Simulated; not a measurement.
# Abstraction of Cl: C4H9Cl + SnH2Cl → C4H9 + SnH2Cl2

Species: C4H9Cl (2-chlorobutane) `CCC(C)Cl`, singlet; SnH2Cl `[Cl][SnH2]`, doublet; C4H9 (2-butyl radical) `C[CH]CC`, doublet; SnH2Cl2 `[Cl][SnH2][Cl]`, singlet. A radical takes Cl: the energy is the difference in strength between the C–Cl bond broken and the Sn–Cl bond made.

Shapes, held fixed at every level: PBE0-D4/def2-TZVP. Flexible molecules stand in one conformer, not always the lowest. Programs: an electronic-structure code. The zero-point and thermal change to 298 K, harmonic and unscaled (PBE0-D4/def2-TZVP), is -6.6 kJ/mol.

(1) Estimate ΔH(298 K) of this reaction.

Answers

(1) The highest level, CCSD(T)/def2-TZVPP, gives ΔH(298 K) = -24.4 kJ/mol; the levels span -67.0 to -24.4. The column of differences is taken from that level and isn't an error. No measured value is set beside it here. Open shells run unrestricted. For atoms past krypton def2 sets carry core potentials with scalar relativity. Outer-core shells of Sn are correlated, in sets that cover them unevenly. Core time is wall time times threads, on shared x86 and Arm servers, and rough.

```json
{"level": "HF/def2-SVP", "kind": "Hartree–Fock", "ΔH(298 K) (kJ/mol)": "-67.0", "less CCSD(T)/def2-TZVPP": "-42.6", "core time (sum over the molecules)": "–"}
{"level": "r2SCAN-D4/def2-TZVPP", "kind": "meta-GGA", "ΔH(298 K) (kJ/mol)": "-36.5", "less CCSD(T)/def2-TZVPP": "-12.1", "core time (sum over the molecules)": "55 s"}
{"level": "BHLYP-D4/def2-TZVPP", "kind": "global hybrid", "ΔH(298 K) (kJ/mol)": "-40.6", "less CCSD(T)/def2-TZVPP": "-16.2", "core time (sum over the molecules)": "44 s"}
{"level": "PBE0-D4/def2-TZVPP", "kind": "global hybrid", "ΔH(298 K) (kJ/mol)": "-28.1", "less CCSD(T)/def2-TZVPP": "-3.7", "core time (sum over the molecules)": "37 s"}
{"level": "r2SCAN0-D4/def2-TZVPP", "kind": "global hybrid", "ΔH(298 K) (kJ/mol)": "-38.9", "less CCSD(T)/def2-TZVPP": "-14.5", "core time (sum over the molecules)": "69 s"}
{"level": "wB97X-V/def2-TZVPP", "kind": "range-separated hybrid", "ΔH(298 K) (kJ/mol)": "-31.1", "less CCSD(T)/def2-TZVPP": "-6.7", "core time (sum over the molecules)": "95 s"}
{"level": "CCSD/def2-SVP", "kind": "coupled cluster or CI", "ΔH(298 K) (kJ/mol)": "-27.1", "less CCSD(T)/def2-TZVPP": "-2.7", "core time (sum over the molecules)": "–"}
{"level": "CCSD(T)/def2-TZVPP", "kind": "coupled cluster or CI", "ΔH(298 K) (kJ/mol)": "-24.4", "less CCSD(T)/def2-TZVPP": "0.0", "core time (sum over the molecules)": "1.9 h"}
```

Time and hardware: 32 timed runs behind this (inputs of 4 to 14 atoms) took 1 s to 24 min of wall time each (median 5.8 s), on 2 to 4 threads of Arm Neoverse V1 or Arm Neoverse V2 (where recorded). For example: PBE0-D4/def2-TZVPP single point (4 runs), 1 to 4.7 s each; BHLYP-D4/def2-TZVPP single point (4 runs), 1.1 to 6 s each; CCSD(T)/def2-SVP single point (4 runs), 1.1 to 15 s each; r2SCAN0-D4/def2-TZVPP single point (4 runs), 1.8 to 9 s each; PBE0-D4/def2-TZVP vibrational analysis (4 runs), 9.5 s to 3.1 min each; CCSD(T)/def2-TZVPP single point (4 runs), 7 s to 24 min each. Launch command of the longest: `dft run in.yaml --threads 4 --pin off --events-out ev --progress --plain --max-ram 10444MiB`. Each time covers all that its run computed. Some hosts were shared, and the program was a development build.
